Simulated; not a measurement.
Computed with an electronic-structure code on PBE0-D4/def2-TZVP structures; ΔE is electronic, products minus reactants. CCSD(T)/CBS is the MP2 limit (def2-TZVPP, def2-QZVPP) plus CCSD(T) − MP2 in def2-TZVPP, frozen cores. This one scheme is used for every species. Functionals use def2-TZVPP. HSE06 is defined as in plane-wave codes. One conformer a species, not always the lowest.

`CB(F)C[SiH3]` + `C=N` → `C=NC[SiH3]` + `CBF`  (substitution at a C–B bond)

Is it downhill or uphill in electronic energy at CCSD(T)/CBS, and by how much? (An estimate is asked.)

The program gave: Uphill: ΔE = +85.9 kJ/mol.

What do these levels give: r2SCAN0-D4, HSE06-D4, BHLYP-D4, CAM-B3LYP-D4, PBE-QIDH, PBE, r2SCAN0, RPA@PBE/def2-TZVPP, MP2/def2-TZVPP, CCSD/def2-TZVPP, CCSD(T)/def2-TZVPP, MP2/def2-QZVPP? (Estimate.)

The calculation gave: r2SCAN0-D4 88.0, HSE06-D4 84.5, BHLYP-D4 83.0, CAM-B3LYP-D4 80.7, PBE-QIDH 86.1, PBE 79.3, r2SCAN0 87.4, RPA@PBE/def2-TZVPP 83.1, MP2/def2-TZVPP 85.2, CCSD/def2-TZVPP 86.3, CCSD(T)/def2-TZVPP 85.8, MP2/def2-QZVPP 85.1 kJ/mol.

Largest T1 diagnostic among the species: 0.012.

In def2-TZVPP, CCSD(T) changes the Hartree–Fock value by +5.4 kJ/mol (the triples alone add −0.5 kJ/mol) and MP2 changes it by +4.8 kJ/mol. From BLYP to BHLYP (50 % exact exchange), in def2-TZVPP and without D4, ΔE moves by +7.2 kJ/mol.

Wall times of runs on species here (5 to 13 atoms): BHLYP-D4/def2-TZVPP single point (4 runs), 1.1 to 4 s each; PBE0-D4/def2-TZVP vibrational analysis (4 runs), 11 s to 3.3 min each. They ran on 2 to 4 threads of various AMD EPYC, Arm Neoverse and Intel Xeon processors (where recorded). Some hosts were shared, so the times are rough. The program was a development build.
